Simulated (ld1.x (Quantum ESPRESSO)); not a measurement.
**PBE RRKJ dataset for potassium, scalar-relativistic all-electron reference.**

Input for ld1.x (Quantum ESPRESSO) 7.5:

```
&input
   title='K', zed=19., rel=1, dft='PBE', iswitch=3,
   config='[Ar] 3d0 4s0 4p1',
   nld=3, rlderiv=4.55, eminld=-5.0, emaxld=5.0, deld=0.02
 /
 &inputp
   pseudotype=2, tm=.false., rho0=0.02, lloc=0,
   nlcc=.true., rcore=0.95,
   file_pseudopw='K.UPF', file_wfcaegen='ae.wfc', file_wfcncgen='nc.wfc', file_beta='beta', file_chi='chi'
 /
3
3P  2  1   6.00   0.00  2.00  2.00  0.0
3D  3  2   0.00   0.00  4.20  4.20  0.0
3S  1  0   2.00   0.00  1.50  1.50  0.0
 &test
   configts(1)='3s2 3p6 3d0 4s0 4p1'
 /
```

Command:

```bash
ld1.x < K.in > K.out
```

Output (shortened: banner, matrices, multipoles, cross overlaps and the repeated all-electron block are left out):

```
Program LD1 v.7.5
     --------------------------- All-electron run ----------------------------

     K
     scalar relativistic calculation

     atomic number is 19.00
     dft =PBE   lsd =0 sic =0 latt =0  beta=0.20 tr2=1.0E-14
     Exchange-correlation= PBE
                           (   1   4   3   4   0   0   0)
     mesh =1165 r(mesh) = 100.03909 a.u. xmin = -7.00 dx = 0.01250
     1 Ry =  13.60569312 eV, c = 137.03599908

     n l     nl                  e(Ry)          e(Ha)          e(eV)
     1 0     1S 1( 2.00)      -258.9906      -129.4953     -3523.7471
     2 0     2S 1( 2.00)       -26.0848       -13.0424      -354.9015
     2 1     2P 1( 6.00)       -20.6982       -10.3491      -281.6136
     3 0     3S 1( 2.00)        -2.7064        -1.3532       -36.8230
     3 1     3P 1( 6.00)        -1.4899        -0.7450       -20.2718
     3 2     3D 1( 0.00)        -0.0335        -0.0167        -0.4557
     4 0     4S 1( 0.00)        -0.2194        -0.1097        -2.9852
     4 1     4P 1( 1.00)        -0.1020        -0.0510        -1.3873

     final scf error:  3.5E-15 reached in  26 iterations

     Etot =   -1204.061261 Ry,    -602.030630 Ha,  -16382.088016 eV

     Ekin =    1211.283195 Ry,     605.641598 Ha,   16480.347440 eV
     Encl =   -2863.537416 Ry,   -1431.768708 Ha,  -38960.411331 eV
     Eh   =     514.841981 Ry,     257.420990 Ha,    7004.781995 eV
     Exc  =     -66.649021 Ry,     -33.324510 Ha,    -906.806120 eV

     normalization and overlap integrals

     s(1S/1S) =  1.000000  <r> =   0.0811  <r2> =    0.0088  r(max) =   0.0533
     s(2S/2S) =  1.000000  <r> =   0.3876  <r2> =    0.1781  r(max) =   0.3184
     s(2P/2P) =  1.000000  <r> =   0.3506  <r2> =    0.1524  r(max) =   0.2640
     s(3S/3S) =  1.000000  <r> =   1.2676  <r2> =    1.8605  r(max) =   1.0839
     s(3P/3P) =  1.000000  <r> =   1.4301  <r2> =    2.4294  r(max) =   1.1538
     s(3D/3D) =  1.000000  <r> =   7.1697  <r2> =   66.9707  r(max) =   6.3953
     s(4S/4S) =  1.000000  <r> =   4.8948  <r2> =   27.7250  r(max) =   3.9771
     s(4P/4P) =  1.000000  <r> =   6.7798  <r2> =   52.7735  r(max) =   5.8595

     ------------------------ End of All-electron run ------------------------

     --------------------- Generating NC pseudopotential ---------------------

      Generating local pot.: lloc=0, matching radius rcloc =   1.5000

      Computing core charge for nlcc:

       r > 0.96 : true rho core
       r < 0.96 : rho core = a sin(br)/r    a=   1.17  b=   2.93

      Integrated core pseudo-charge :   1.44

      Wfc   3P  rcut= 2.025  Estimated cut-off energy=       44.07 Ry
      This function has    0 nodes for 0 < r <    2.025

      Wfc   3D  rcut= 4.181  Estimated cut-off energy=       13.05 Ry
      This function has    0 nodes for 0 < r <    4.181

     ------------------- End of pseudopotential generation -------------------

     Computing logarithmic derivative in   4.53502
     Message from routine compute phi:
     negative determinant

      ld=  -0.049556 f2ae -0.031851 faenor  0.490533
     Computing logarithmic derivative in   4.53502
     Computing the partial wave expansion
       no projector for channel:   0
     R is outside the sphere for l=    1 j= 0.00
     R is outside the sphere for l=    2 j= 0.00

     ---------------------- Testing the pseudopotential ----------------------

     K
     scalar relativistic calculation

     atomic number is 19.00   valence charge is  9.00
     dft =PBE   lsd =0 sic =0 latt =0  beta=0.20 tr2=1.0E-14
     mesh =1165 r(mesh) = 100.03909 xmin = -7.00 dx = 0.01250

     n l     nl             e AE (Ry)        e PS (Ry)    De AE-PS (Ry)
     1 0     3S   1( 2.00)       -2.70644       -2.70646        0.00001
     2 1     3P   1( 6.00)       -1.48995       -1.48995        0.00000
     3 2     3D   1( 0.00)       -0.03349       -0.03349       -0.00000
     2 0     4S   1( 0.00)       -0.21941       -0.22261        0.00320
     3 1     4P   1( 1.00)       -0.10196       -0.10222        0.00026

     eps = 9.4E-15  iter = 25

     Etot =   -1204.061261 Ry,    -602.030630 Ha,  -16382.088016 eV
     Etotps =   -57.130235 Ry,     -28.565117 Ha,    -777.296443 eV

     Ekin =      19.864080 Ry,       9.932040 Ha,     270.264583 eV
     Encl =    -108.454446 Ry,     -54.227223 Ha,   -1475.597904 eV
     Ehrt =      44.447895 Ry,      22.223947 Ha,     604.744417 eV
     Ecxc =      -9.386630 Ry,      -4.693315 Ha,    -127.711608 eV
     (Ecc =      -0.531152 Ry,      -0.265576 Ha,      -7.226692 eV)
     Epseu=      -3.601135 Ry,      -1.800567 Ha,     -48.995931 eV

     ---------------------- End of pseudopotential test ----------------------
```

ld1.x takes every shell without a wave as core, so the model core holds the 4p electrons as well and exchange and correlation see them twice. This cancels in the reference configuration, but the file is broken for other ones, and its errors say nothing about a proper core correction.

Generation and configuration tests took about 1.5 s on one core of a shared server CPU.

Transferability test of the new file with ld1.x, input:

```
&input
   title='K', zed=19., rel=1, dft='PBE', iswitch=2,
   config='[Ar] 3d0 4s0 4p1'
 /
 &test
   file_pseudo='K.UPF', nconf=8,
   configts(1)='3s2 3p6 3d0 4s0 4p1',
   configts(2)='3s2 3p6 3d0 4s1 4p0',
   configts(3)='3s2 3p6 3d0 4s0 4p0',
   configts(4)='3s2 3p6 3d0 4s0.5 4p0',
   configts(5)='3s2 3p6 3d1 4s0 4p0',
   configts(6)='3s1 3p6 3d0 4s1 4p0',
   configts(7)='3s2 3p5 3d0 4s1 4p0',
   configts(8)='3s2 3p6 3d0.5 4s0.5 4p0'
 /
```

```bash
ld1.x < K.test.in > K.test.out
```

Pseudopotential blocks of its output, shortened (energy terms left out; the distinct warnings before each block abridged to one line each):

```
     ---------------------- Testing the pseudopotential ----------------------

     n l     nl             e AE (Ry)        e PS (Ry)    De AE-PS (Ry)
     1 0     3S   1( 2.00)       -2.70644       -2.70646        0.00001
     2 1     3P   1( 6.00)       -1.48995       -1.48995        0.00000
     3 2     3D   1( 0.00)       -0.03349       -0.03349       -0.00000
     2 0     4S   1( 0.00)       -0.21941       -0.22261        0.00320
     3 1     4P   1( 1.00)       -0.10196       -0.10222        0.00026

     eps = 9.7E-15  iter = 15

     Etot =   -1204.061261 Ry,    -602.030630 Ha,  -16382.088016 eV
     Etotps =   -57.130237 Ry,     -28.565118 Ha,    -777.296470 eV

     ---------------------- End of pseudopotential test ----------------------

          ---------------------- Testing the pseudopotential ----------------------

     n l     nl             e AE (Ry)        e PS (Ry)    De AE-PS (Ry)
     1 0     3S   1( 2.00)       -2.59765       -2.60109        0.00344
     2 1     3P   1( 6.00)       -1.38276       -1.38623        0.00348
     3 2     3D   1( 0.00)        0.00000        0.00000        0.00000
     2 0     4S   1( 1.00)       -0.17044       -0.17658        0.00613  !
     3 1     4P   1( 0.00)       -0.05913       -0.06900        0.00987  !

     eps = 4.5E-15  iter = 16

     Etot =   -1204.175386 Ry,    -602.087693 Ha,  -16383.640768 eV
     Etotps =   -57.244114 Ry,     -28.622057 Ha,    -778.845848 eV
     dEtot_ae =      -0.114125 Ry
     dEtot_ps =      -0.113877 Ry,   Delta E=      -0.000248 Ry

     ---------------------- End of pseudopotential test ----------------------

          ---------------------- Testing the pseudopotential ----------------------

     n l     nl             e AE (Ry)        e PS (Ry)    De AE-PS (Ry)
     1 0     3S   1( 2.00)       -3.04669       -3.04929        0.00261
     2 1     3P   1( 6.00)       -1.82895       -1.83164        0.00269
     3 2     3D   1( 0.00)       -0.28002       -0.30448        0.02446  !
     2 0     4S   1( 0.00)       -0.45678       -0.50026        0.04348  !
     3 1     4P   1( 0.00)       -0.27572       -0.15311       -0.12261  !

     eps = 9.2E-15  iter = 10

     Etot =   -1203.858303 Ry,    -601.929152 Ha,  -16379.326636 eV
     Etotps =   -56.911067 Ry,     -28.455533 Ha,    -774.314510 eV
     dEtot_ae =       0.202958 Ry
     dEtot_ps =       0.219170 Ry,   Delta E=      -0.016212 Ry

     ---------------------- End of pseudopotential test ----------------------

          ---------------------- Testing the pseudopotential ----------------------

     n l     nl             e AE (Ry)        e PS (Ry)    De AE-PS (Ry)
     1 0     3S   1( 2.00)       -2.80496       -2.80960        0.00464
     2 1     3P   1( 6.00)       -1.58916       -1.59374        0.00458
     3 2     3D   1( 0.00)       -0.11236       -0.12975        0.01739  !
     2 0     4S   1( 0.50)       -0.31483       -0.33046        0.01563  !
     3 1     4P   1( 0.00)       -0.17550       -0.19892        0.02342  !

     eps = 8.6E-15  iter = 16

     Etot =   -1204.054743 Ry,    -602.027371 Ha,  -16381.999332 eV
     Etotps =   -57.118061 Ry,     -28.559030 Ha,    -777.130805 eV
     dEtot_ae =       0.006518 Ry
     dEtot_ps =       0.012176 Ry,   Delta E=      -0.005658 Ry

     ---------------------- End of pseudopotential test ----------------------

          ---------------------- Testing the pseudopotential ----------------------

     n l     nl             e AE (Ry)        e PS (Ry)    De AE-PS (Ry)
     1 0     3S   1( 2.00)       -2.70653       -2.70075       -0.00578  !
     2 1     3P   1( 6.00)       -1.49205       -1.48512       -0.00693  !
     3 2     3D   1( 1.00)       -0.04608       -0.04265       -0.00343
     2 0     4S   1( 0.00)       -0.22758       -0.22918        0.00160
     3 1     4P   1( 0.00)       -0.10951       -0.11055        0.00104

     eps = 8.4E-15  iter = 16

     Etot =   -1203.994835 Ry,    -601.997418 Ha,  -16381.184247 eV
     Etotps =   -57.061836 Ry,     -28.530918 Ha,    -776.365834 eV
     dEtot_ae =       0.066426 Ry
     dEtot_ps =       0.068400 Ry,   Delta E=      -0.001975 Ry

     ---------------------- End of pseudopotential test ----------------------

          ---------------------- Testing the pseudopotential ----------------------

     n l     nl             e AE (Ry)        e PS (Ry)    De AE-PS (Ry)
     1 0     3S   1( 1.00)       -3.60095       -3.59531       -0.00564  !
     2 1     3P   1( 6.00)       -2.34480       -2.33765       -0.00715  !
     3 2     3D   1( 0.00)       -0.62306       -0.52152       -0.10154  !
     2 0     4S   1( 1.00)       -0.63555       -0.64664        0.01109  !
     3 1     4P   1( 0.00)       -0.42586       -0.43485        0.00899  !

     eps = 8.2E-16  iter = 14

     Etot =   -1201.088869 Ry,    -600.544435 Ha,  -16341.646569 eV
     Etotps =   -54.158074 Ry,     -27.079037 Ha,    -736.858139 eV
     dEtot_ae =       2.972392 Ry
     dEtot_ps =       2.972162 Ry,   Delta E=       0.000229 Ry

     ---------------------- End of pseudopotential test ----------------------

          Warning: n=3, l=2 expected 0 nodes, found 1
     ---------------------- Testing the pseudopotential ----------------------

     n l     nl             e AE (Ry)        e PS (Ry)    De AE-PS (Ry)
     1 0     3S   1( 2.00)       -3.56091       -3.55331       -0.00760  !
     2 1     3P   1( 5.00)       -2.30865       -2.30050       -0.00815  !
     3 2     3D   1( 0.00)       -0.59983       -0.51241       -0.08742  !
     2 0     4S   1( 1.00)       -0.63218       -0.64267        0.01048  !
     3 1     4P   1( 0.00)       -0.42433       -0.43325        0.00892  !

     eps = 6.1E-15  iter = 15

     Etot =   -1202.343089 Ry,    -601.171544 Ha,  -16358.711095 eV
     Etotps =   -55.413342 Ry,     -27.706671 Ha,    -753.936923 eV
     dEtot_ae =       1.718172 Ry
     dEtot_ps =       1.716895 Ry,   Delta E=       0.001277 Ry

     ---------------------- End of pseudopotential test ----------------------

          ---------------------- Testing the pseudopotential ----------------------

     n l     nl             e AE (Ry)        e PS (Ry)    De AE-PS (Ry)
     1 0     3S   1( 2.00)       -2.67148       -2.66657       -0.00490
     2 1     3P   1( 6.00)       -1.45649       -1.45119       -0.00530  !
     3 2     3D   1( 0.50)       -0.02812       -0.02849        0.00037
     2 0     4S   1( 0.50)       -0.21090       -0.21216        0.00125
     3 1     4P   1( 0.00)       -0.09235       -0.09677        0.00442

     eps = 7.1E-15  iter = 17

     Etot =   -1204.085881 Ry,    -602.042940 Ha,  -16382.422985 eV
     Etotps =   -57.154522 Ry,     -28.577261 Ha,    -777.626892 eV
     dEtot_ae =      -0.024620 Ry
     dEtot_ps =      -0.024286 Ry,   Delta E=      -0.000334 Ry

     ---------------------- End of pseudopotential test ----------------------
```
